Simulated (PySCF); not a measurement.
This PySCF input asks for the NMR shieldings of `C=[CH][GeH2][AsH]C(C)C`, C₅H₁₃AsGe; the geometry comes from PBE0-D3(BJ)/def2-SVP.

```python
import basis_set_exchange as bse
import numpy as np
from pyscf import gto, dft
from pyscf.prop import nmr

atoms = """
C     2.783756   -1.121675   -0.596744
C     2.897607    0.013789    0.097236
Ge    1.597619    1.458981    0.028810
As   -0.275690    0.798514   -1.360394
C    -1.448439    0.136897    0.124379
C    -0.932128   -1.205490    0.620818
C    -2.884829    0.052443   -0.370342
H     1.935195   -1.307639   -1.265825
H     3.535438   -1.917274   -0.536103
H     3.772708    0.148236    0.746464
H     1.123517    1.782934    1.466351
H     2.265963    2.727389   -0.545024
H    -0.831169    2.220370   -1.365851
H    -1.387592    0.872370    0.942125
H    -1.575522   -1.592279    1.428718
H     0.093557   -1.138938    1.015942
H    -0.929769   -1.956698   -0.186649
H    -3.261578    1.027994   -0.713807
H    -3.550890   -0.297077    0.436810
H    -2.978878   -0.658096   -1.207968
"""
names = dict.fromkeys(["C", "Ge", "As", "H"], "pcSseg-1")
basis = {el: gto.basis.parse(bse.get_basis(n, elements=[el], fmt="nwchem")) for el, n in names.items()}
mol = gto.M(atom=atoms, basis=basis, charge=0, verbose=0)
mf = dft.RKS(mol, xc="PBE0")
mf.grids.level = 2
mf.grids.alignment = dft.numint.BLKSIZE   # the property module wants whole blocks of grid points
mf.conv_tol = 1e-9
mf.kernel()

calc = nmr.RKS(mf)   # GIAO
C = mf.mo_coeff
Co = C[:, mf.mo_occ > 0]
resp = mf.gen_response(singlet=True, hermi=2)
def vind(x):   # induced exchange potential for any number of trial vectors
    d = np.einsum("pi,xij,qj->xpq", C, 2 * x.reshape(-1, C.shape[1], Co.shape[1]), Co, optimize=True)
    return np.einsum("xpq,pi,qj->xij", resp(d - d.transpose(0, 2, 1)), C, Co, optimize=True).ravel()
mo1, _ = nmr.rhf.solve_mo1(calc, with_cphf=vind)
sigma = calc.kernel(mo1)
for i, s in enumerate(sigma):   # ppm
    print("%2d %-2s %9.2f" % (i, mol.atom_pure_symbol(i), np.trace(s) / 3))
```

Question: What are the results?

Answer: 
```
 0 C      40.21
 1 C      41.97
 2 Ge   1469.19
 3 As   1688.94
 4 C     155.50
 5 C     160.52
 6 C     157.76
 7 H      24.94
 8 H      24.80
 9 H      24.62
10 H      26.73
11 H      26.59
12 H      28.67
13 H      29.09
14 H      30.11
15 H      30.01
16 H      30.46
17 H      29.96
18 H      29.93
19 H      30.17
```

These numbers come from an equivalent density-fitted implementation of the same equations, which agrees with the script to about 0.01 ppm for H and up to a few tenths of a ppm for heavy atoms, so last digits may differ.

Relativistic effects, spin–orbit coupling among them, are left out; they matter for As, Ge and for the light atoms bonded to it.

Size and cost of the density-fitted run: 232 basis functions, 2.1 min wall time on 1 thread of an Arm Neoverse N1, shared host; peak memory 1.1 GiB.
